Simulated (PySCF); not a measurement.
Molecule: `InChI=1S/C4H14AsB/c1-4(2,3)6-5/h6H2,1-3,5H3`.

Mapped SMILES: `[CH3:1][C:2]([CH3:3])([CH3:4])[BH2-:5][AsH3+:6]`. Each H is labelled by its parent atom.

Geometry PBE0-D3(BJ)/def2-SVP throughout; GIAO in PySCF 2.14.0 with density-fitted response routines, gas phase, one conformer, non-relativistic; equivalent atoms averaged; functional PBE0.

Task: How do the shifts δ (against TMS, BF3·OEt2, AsH3 at the same level) depend on the basis set? (ppm; last column core-seconds on shared hosts with different chips, so compare them loosely)

Result: 
```csv
basis set,functions,C1/C3/C4,C2,B5,As6,H(As6),H(B5),H(C1)/H(C3)/H(C4),core-s
STO-3G,57,27.8,22.4,-21.1,-18.5,2.15,1.08,0.44,7.6
pcSseg-0,98,35.5,15.7,-19.7,111.0,3.75,3.00,1.06,11
6-31G,100,33.3,18.9,-17.0,155.6,3.83,2.85,1.22,15
6-31G*,130,32.0,16.6,-16.5,211.8,4.00,2.45,1.04,20
cc-pVDZ,167,33.5,19.9,-15.7,199.8,3.95,2.24,0.91,29
def2-SVP,172,32.7,14.9,-17.7,218.6,4.01,2.22,0.86,27
pcSseg-1,196,33.4,17.4,-21.9,245.7,3.98,2.12,0.90,30
aug-cc-pVDZ,277,31.2,20.1,-17.7,209.6,4.11,2.30,0.93,51
def2-TZVP,287,32.9,18.8,-21.1,246.5,4.10,2.29,0.87,65
```

Task: Which nucleus moves most, in ppm?

Result: As6 (arsenic bonded to B, 3 H): from -18.5 ppm with STO-3G to 246.5 ppm with def2-TZVP. The smallest spread is 0.78 ppm, at H(C1)/H(C3)/H(C4). Proton shifts span only some 12 ppm, so a few tenths of a ppm matter as much there as several ppm in carbon.

Task: Taking the largest basis, def2-TZVP (287 functions), as the yardstick, rank the others by their worst heavy-atom deviation.

Result: pcSseg-1 1.4 ppm (196 functions), def2-SVP 28.0 ppm (172 functions), 6-31G* 34.7 ppm (130 functions), aug-cc-pVDZ 36.9 ppm (277 functions), cc-pVDZ 46.7 ppm (167 functions), 6-31G 90.9 ppm (100 functions), pcSseg-0 135.5 ppm (98 functions), STO-3G 265.0 ppm (57 functions).

Relativistic effects, spin–orbit coupling among them, are left out; they matter for As and for the light atoms bonded to it.

A small basis that lands close on one nucleus may do so by chance; judge by the trend and by all nuclei.
